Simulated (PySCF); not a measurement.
The 42-electron isoelectronic series, spin-free X2C

All values are computed (PySCF 2.14, energy differences of UHF-based or UKS calculations, no spin-orbit coupling). Each ion has its own even-tempered basis scaled to its charge (21s15p10d4f4g for the first); frozen: [Ar] 3d10. Ionisation energies in eV.

```csv
ion,configuration,UHF,LDA,PBE,PBE0,r2SCAN,MP2 (outer shells),"NIST (with spin-orbit, Breit and QED)"
I¹¹⁺,[Kr] 4d6 (5D),246.17,248.48,248.31,248.22,247.94,247.14,247 ± 2.5 (t)
Ce¹⁶⁺,[Kr] 4d6 (5D),433.90,n/a,n/a,n/a,n/a,n/a,435 ± 3 (t)
Nd¹⁸⁺,[Kr] 4d6 (5D),521.50,524.05,523.94,523.83,523.46,522.25,522 ± 3 (t)
Pt³⁶⁺,[Kr] 4d6 (5D),1625.3,n/a,n/a,n/a,n/a,n/a,1624 ± 5 (t)
Th⁴⁸⁺,[Kr] 4d6 (5D),2679.5,2683.1,2683.2,2682.8,2682.1,2679.8,2669 ± 4 (t)
U⁵⁰⁺,[Kr] 4d6 (5D),2880.1,2883.8,2883.9,2883.5,2882.8,2880.4,2867 ± 4 (t)
Pu⁵²⁺,[Kr] 4d6 (5D),3088.0,3091.7,3091.9,3091.5,3090.7,3088.3,3072 ± 4 (t)
Cm⁵⁴⁺,[Kr] 4d6 (5D),3303.1,3306.9,3307.0,3306.6,3305.8,3303.4,3284 ± 5 (t)
Cf⁵⁶⁺,[Kr] 4d6 (5D),3525.7,3529.5,3529.7,3529.3,3528.5,3526.1,3503 ± 5 (t)
Fm⁵⁸⁺,[Kr] 4d6 (5D),3755.6,3759.4,3759.6,3759.2,3758.3,3755.9,3730 ± 6 (t)
No⁶⁰⁺,[Kr] 4d6 (5D),3991.6,3995.5,3995.7,3995.3,3994.4,3991.9,3962 ± 10 (t)
Rf⁶²⁺,[Kr] 4d6 (5D),4235.9,4239.9,4240.1,4239.7,4238.7,4236.3,4203 ± 15 (t)
Sg⁶⁴⁺,[Kr] 4d6 (5D),4487.6,4491.6,4491.9,4491.4,4490.5,4488.0,4450 ± 24 (t)
Hs⁶⁶⁺,[Kr] 4d6 (5D),4746.5,4750.5,4750.8,4750.3,4749.4,4746.9,4700 ± 40 (t)
```

Each ion has its own basis, so a series isn't perfectly smooth.

NIST values marked (s) are semi-empirical, (t) theoretical. Open shells are high-spin determinants of the terms that Hund's rules give; for the heavier ions, far from LS coupling, these are not the ground levels.

Spin-orbit coupling of the open shells is absent from the calculated values and included in NIST's; it grows fast with Z.
